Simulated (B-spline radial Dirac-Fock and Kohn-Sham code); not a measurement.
## Compton profile of Cf⁷⁸⁺

System: the Cf⁷⁸⁺ ion, configuration 1s2 2s2 2p6 3s2 3p6 3d2.

Method: the impulse approximation on relativistic Hartree-Fock (Dirac-Fock) wave functions, averaged over the configuration. Computed with a radial atomic solver. pz is in atomic units of momentum; subshell profiles are per electron, for a selection of subshells; open shells are spread over both j values by their weights.

| pz | J total | J 3s1/2 | J 3p1/2 | J 3d5/2 |
| --- | --- | --- | --- | --- |
| 0 | 0.4668 | 0.0493 | 0.0288 | 0.0213 |
| 0.85 | 0.4659 | 0.0488 | 0.0288 | 0.0213 |
| 1.2 | 0.4649 | 0.0484 | 0.0288 | 0.0213 |
| 1.7 | 0.4630 | 0.0476 | 0.0288 | 0.0213 |
| 2.5 | 0.4586 | 0.0457 | 0.0288 | 0.0213 |
| 3.6 | 0.4497 | 0.0421 | 0.0287 | 0.0213 |
| 5.1 | 0.4324 | 0.0360 | 0.0283 | 0.0213 |
| 7.3 | 0.3973 | 0.0261 | 0.0269 | 0.0212 |
| 10 | 0.3429 | 0.0155 | 0.0235 | 0.0206 |
| 15 | 0.2389 | 0.00565 | 0.0143 | 0.0176 |
| 21 | 0.1527 | 0.00426 | 0.00541 | 0.0116 |
| 30 | 0.09016 | 0.00311 | 0.00138 | 0.00437 |
| 43 | 0.04654 | 0.000731 | 0.00115 | 0.000840 |
| 62 | 0.01945 | 0.000142 | 0.000634 | 8.49e-05 |
| 89 | 0.007540 | 0.000123 | 0.000187 | 5.75e-06 |

J(0) = 0.4668. The 3p3/2 subshell gives the largest part, 28 %.

Mean momentum ⟨p⟩ by subshell (a.u.): 1s1/2 127, 2s1/2 45.3, 2p1/2 58.2, 2p3/2 45.0, 3s1/2 23.6, 3p1/2 27.8, 3p3/2 24.0, 3d3/2 28.5, 3d5/2 27.4.
